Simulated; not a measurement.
Consider the ligand exchange at the Si–C bond: `O[SiH2]/C=C\[SiH](O)O` + `O[SiH](S)Cl` → `O[SiH](O)S[SiH](O)Cl` + `C=C[SiH2]O`.

Program: an electronic-structure code. Geometries: PBE0-D4/def2-TZVP. ΔE: electronic, gas phase. CBS: MP2 limit from def2 TZ/QZ plus the TZ coupled-cluster correction, frozen cores. DFT in def2-TZVPP. B3LYP here is the variant with VWN-RPA as its local correlation; programs differ in this. One conformer a species, not always the lowest.

```tsv
level	ΔE (eV)
r2SCAN-D4	-0.73
B3LYP	-0.67
MP2/def2-TZVPP	-0.75
SCS-MP2/def2-TZVPP	-0.72
CCSD/def2-TZVPP	-0.68
CCSD(T)/def2-TZVPP	-0.69
HF/def2-QZVPP	-0.77
HF/CBS(def2)	-0.77
```

(1) What does CCSD(T)/CBS give? (Best estimate.)

Largest T1 diagnostic among the species: 0.012.

Results:

(1) Computed: -0.73 eV. The listed levels differ from it by 0.00, 0.06, -0.02, 0.01, 0.05, 0.04, -0.04, -0.04 eV.

CCSD(T)/CBS has its own doubt, a few kJ/mol and more with outer-core shells, so smaller differences from it don't rank the levels.

Wall times of runs on species here: PBE0-D4/def2-TZVP vibrational analysis (2 runs), 1.8 to 4 min each. They ran on 2 threads of Arm Neoverse V1 (where recorded). Some shared hosts; development build.
